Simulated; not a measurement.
Kinetic energies: the exact non-interacting value of the Kohn-Sham orbitals and orbital-free approximations, in hartree. Species: Bk17+ [Hg]; Hg+ [Xe] 4f14 5d10 6s1; Ba27+ [Ar] 3d10 4s1; B4+ 1s1. Calculated with a radial shooting solver on a logarithmic mesh with Libxc functionals: non-relativistic Kohn-Sham, r2SCAN, spin-polarised, spherical densities, point nucleus; meta-GGA in the generalised Kohn-Sham scheme. Every spin shell is full or empty, so the densities are truly spherical. Functionals are evaluated on that one density, not self-consistently.

| functional | Bk17+ | Hg+ | Ba27+ | B4+ |
|---|---|---|---|---|
| exact | 29014.9 | 18408.7 | 7525.24 | 12.5002 |
| Thomas-Fermi | 27758 | 17559 | 7133.5 | 11.464 |
| von Weizsacker | 9670.9 | 6520.1 | 3186.0 | 12.500 |
| TF + vW | 37429 | 24079 | 10320 | 23.965 |
| TF + vW/9 | 28833 | 18284 | 7487.5 | 12.853 |
| TF + vW/5 | 29692 | 18863 | 7770.7 | 13.965 |
| APBEK | 29035 | 18418 | 7545.7 | 12.770 |
| revAPBEK | 29071 | 18443 | 7559.9 | 12.881 |
| Perdew 92 | 28835 | 18285 | 7488.2 | 12.856 |
| Pearson | 28793 | 18255 | 7463.1 | 12.217 |
| LKT | 33341 | 21340 | 9024.0 | 20.338 |
| PG1 | 32384 | 20694 | 8711.9 | 19.424 |
| DePristo-Kress | 28963 | 18373 | 7530.2 | 12.876 |
| Ernzerhof | 28888 | 18322 | 7512.6 | 13.347 |

Cost: 4 timed runs behind this took 0.09 to 0.43 s of wall time each, on one thread (processor not recorded).
